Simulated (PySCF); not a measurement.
Isomers of C5H4ClFO.

All values: PBE0/pcSseg-1 (PySCF) at GFN2-xTB geometries, gas phase, one conformer each.

**Question.** Rank by the highest Hirshfeld charge on any atom, lowest value first.
A. `F[C@@H]1C=CO/C1=C/Cl`
B. `[CH2:1]=[CH:2]/[CH:3]=[C:4](/[Cl:5])[C:6](=[O:7])[F:8]` with C1–C2–C3–C4 180°, C3–C4–C6–O7 0°
C. `[CH3:1]/[C:2](=[CH:3]\[Cl:4])[C:5]([F:6])=[C:7]=[O:8]` with C1–C2–C5–F6 180°

**Answer.** A (+0.076 e), C (+0.196 e), B (+0.222 e).

**Question.** Rank by the highest IAO charge on any atom, highest value first.
A. `[CH2:1]=[CH:2]/[CH:3]=[C:4](/[Cl:5])[C:6](=[O:7])[F:8]` with C1–C2–C3–C4 180°, C3–C4–C6–O7 0°
B. `[CH3:1]/[C:2](=[CH:3]\[Cl:4])[C:5]([F:6])=[C:7]=[O:8]` with C1–C2–C5–F6 180°
C. `ClC1=CCC(=CO1)F`
D. `F[C@@H]1C=CO/C1=C/Cl`

**Answer.** A (+0.596 e), B (+0.401 e), C (+0.242 e), D (+0.184 e).

**Question.** Rank by HOMO energy, highest first.
A. `[CH3:1]/[C:2](=[CH:3]\[Cl:4])[C:5]([F:6])=[C:7]=[O:8]` with C1–C2–C5–F6 180°
B. `[CH2:1]=[CH:2]/[CH:3]=[C:4](/[Cl:5])[C:6](=[O:7])[F:8]` with C1–C2–C3–C4 180°, C3–C4–C6–O7 0°
C. `C1(=COC(=CC1)Cl)F`
D. `F[C@@H]1C=CO/C1=C/Cl`

**Answer.** A (-6.46 eV), C (-6.64 eV), D (-6.82 eV), B (-7.48 eV).

All values together:

| SMILES | μ (D) | HOMO (eV) | LUMO (eV) | lowest IAO charge (e) | highest IAO charge (e) | lowest Hirshfeld charge (e) | highest Hirshfeld charge (e) |
| --- | --- | --- | --- | --- | --- | --- | --- |
| F[C@@H]1C=CO/C1=C/Cl | 2.50 | -6.82 | -1.03 | -0.322 (F) | +0.184 (H) | -0.128 (F) | +0.076 (H) |
| FC1=COC(Cl)=CC1 | 1.29 | -6.64 | -0.30 | -0.283 (O) | +0.242 (C) | -0.094 (O) | +0.077 (C) |
| C=C/C=C(/Cl)C(=O)F | 3.68 | -7.48 | -2.79 | -0.390 (O) | +0.596 (C) | -0.207 (O) | +0.222 (C) |
| C/C(=C\Cl)C(F)=C=O | 0.97 | -6.46 | -2.45 | -0.437 (C) | +0.401 (C) | -0.120 (C) | +0.196 (C) |

Conformers: `[CH2:1]=[CH:2]/[CH:3]=[C:4](/[Cl:5])[C:6](=[O:7])[F:8]` with C1–C2–C3–C4 180°, C3–C4–C6–O7 0°; `[CH3:1]/[C:2](=[CH:3]\[Cl:4])[C:5]([F:6])=[C:7]=[O:8]` with C1–C2–C5–F6 180°.

Run times: 4 timed runs behind this (PBE0/pcSseg-1 NMR shielding; inputs of 12 atoms) took 20 to 75 s of wall time each, on one thread of various Arm Neoverse and Intel Xeon processors (where recorded). Some hosts were shared with other jobs, which can slow a run.
